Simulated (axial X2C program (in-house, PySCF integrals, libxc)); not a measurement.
# Spin–orbit effects down a group: molecules with O (ions), PBE0

All values come from calculations with an axial X2C code built on PySCF integrals, spin-free (one-electron X2C) or two-component (2c: spin–orbit coupling with atomic mean-field Coulomb and Gaunt terms, which also bring small scalar terms), in Dyall basis sets with cores contracted in-house; open shells are unrestricted.

Basis sets: Cs dyall-cv3z, Fr dyall-cv3z, H dyall-v3z, K dyall-cv3z, Li dyall-cv3z, Na dyall-cv3z, O dyall-av3z.

```
molecule  spin-free state  Re (Å)  ωe (cm⁻¹)  De (eV)  2c state  Re 2c (Å)  ωe 2c (cm⁻¹)  De 2c (eV)
     OH⁺   M_S = 1, Λ = 0   1.033     3103.5     5.21     Ω = 1      1.033        3103.6        5.21
    LiO⁺   M_S = 1, Λ = 0   2.073      362.5     0.52     Ω = 1      2.073         362.5        0.52
    NaO⁺   M_S = 1, Λ = 0   2.489      193.5     0.32     Ω = 1      2.490         193.5        0.32
     KO⁺   M_S = 1, Λ = 0   2.953      125.8     0.19     Ω = 1      2.953         125.8        0.19
    CsO⁺   M_S = 1, Λ = 0   3.373       86.9     0.13     Ω = 1      3.373          86.9        0.13
    FrO⁺   M_S = 1, Λ = 0   3.461       81.7     0.12     Ω = 1      3.458          81.9        0.12
```

Fragments in 2c: O + H+, O + Li+, Na+ + O, K+ + O, Cs+ + O, Fr+ + O. Each entry is the lowest single determinant of a limited PBE0 search at one distance. De goes to single-determinant-based atoms at the same level (for ions the charge split of lowest energy) and is withheld (n/a) where an atom does not fit its ground term or J level. Main or longest-lived isotopes. One determinant is a doubtful description, or other states lie close, for OH⁺, LiO⁺, NaO⁺, KO⁺, CsO⁺, FrO⁺; these need not be ground states, and all values refer to the states named. Some open-shell Ω = 0 determinants are out of reach, so the Ω given for OH⁺, LiO⁺, NaO⁺, KO⁺, CsO⁺, FrO⁺ need not be the lowest component. With several unpaired electrons the Ω given is that of one determinant, not necessarily of the lowest component. Some light 2c atoms are not at their ground J level, so De misses part of their lowering (0.04 eV or less). The functionals have no current term, which raises determinants with orbital currents.

Cost: 12 timed runs behind this (inputs of 2 atoms) took 0.82 to 8.4 s of wall time each (median 2 s), on one thread of Arm Neoverse V1 (where recorded). Some hosts were shared with other jobs.
